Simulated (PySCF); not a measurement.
Species: C2H2BBrN2.
Structure used (PBE0-D3(BJ)/def2-SVP), in Å, numbered top down from 1:
```
atom  x, y, z in Å
C1     1.9365   -0.2780   -0.3827
N2     0.8610   -0.1753   -0.0055
B3    -0.6004   -0.0735    0.5258
Br4   -1.2925   -1.9500    0.5448
C5    -1.3706    0.8732   -0.4615
N6    -1.9325    1.5879   -1.1808
H7     2.9529   -0.3859   -0.7381
H8    -0.4995    0.3822    1.6453
```

The closed-shell ground state was solved at several levels (PySCF, density fitting, gas phase). Relativistic effects, spin–orbit coupling among them, are left out although an element past zinc is present.

```tsv
level	basis functions	total energy (Eh)	HOMO (eV)	LUMO (eV)	gap (eV)	dipole (D)
PBE0/def2-SVPD	157	-2784.9102	-7.75	-2.52	5.23	8.57
B3LYP/pcSseg-2	271	-2786.0877	-7.50	-2.75	4.75	8.62
PBE/def2-SVPD	157	-2784.8193	-6.52	-3.51	3.01	8.12
PBE0/def2-SVP	112	-2784.8969	-7.52	-2.31	5.21	8.53
BHandHLYP/def2-SVPD	157	-2785.3283	-8.83	-1.44	7.39	8.97
```

Estimate the row for BP86/pcSseg-2, a basis of 271 functions; the other rows only guide the guess.

Total energy -2786.3285 Eh, HOMO -6.63 eV, LUMO -3.56 eV, gap 3.07 eV, dipole 8.24 D.

Over all these levels, which gives the widest orbital gap and which the narrowest?

BHandHLYP/def2-SVPD (global hybrid, 50 % exact exchange) has the widest, 7.39 eV, and PBE/def2-SVPD (GGA) the narrowest, 3.01 eV. The two share the basis. From the narrowest to the widest the HOMO moves by -2.31 eV and the LUMO by +2.07 eV.

In the def2-SVPD basis, how does the gap go with the fixed share of exact exchange?

PBE (0 %) 3.01 eV; PBE0 (25 %) 5.23 eV; BHandHLYP (50 %) 7.39 eV. Each rise in the share widens the gap here.

How far do the dipole and the HOMO energy spread over the levels?

The dipole runs from 8.12 to 8.97 D (mean 8.51 D) and the HOMO from -8.83 to -6.52 eV.

Wall time of the runs with 8 atoms in the input: TDDFT PBE0/def2-SVP, 7.8 s; B3LYP/pcSseg-2 NMR shielding, 33 s; BP86/pcSseg-2 NMR shielding, 40 s; TDDFT BHandHLYP/def2-SVPD, 58 s; TDDFT PBE0/def2-SVPD, 72 s; TDDFT PBE/def2-SVPD, 79 s. They ran on one thread of Arm Neoverse V2. Each time covers all that its run computed. The hosts were shared with other jobs.
